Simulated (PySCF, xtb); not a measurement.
propan-2-ylcyclopropane (C6H12), SMILES CC(C)C1CC1. One conformer was computed; it need not be the lowest.

Harmonic wavenumbers (cm⁻¹) from GFN2-xTB in xtb at its own minimum, in rising order: 50, 199, 224, 251, 282, 374, 437, 526, 764, 804, 859, 937, 944, 973, 984, 1023, 1063, 1070, 1075, 1114, 1129, 1157, 1162, 1199, 1276, 1314, 1343, 1391, 1407, 1421, 1443, 1493, 1500, 1503, 1508, 1515, 2906, 3019, 3028, 3032, 3033, 3038, 3041, 3045, 3082, 3089, 3100, 3116.

### Question
What does PBE-D3(BJ)/def2-SVP (PySCF) give at its own minimum? (The exact figures need the calculation; the answer reports its results.)

### Answer
57, 217, 242, 252, 275, 361, 432, 509, 707, 763, 798, 872, 891, 904, 929, 957, 1007, 1021, 1031, 1078, 1096, 1125, 1141, 1164, 1213, 1282, 1308, 1332, 1341, 1360, 1381, 1409, 1415, 1427, 1435, 1451, 2941, 2961, 2969, 3048, 3052, 3054, 3059, 3060, 3063, 3065, 3146, 3157. Paired by order, the mean absolute difference is 41 cm⁻¹ and the zero-point energies are 103.3 and 101.2 kcal/mol.
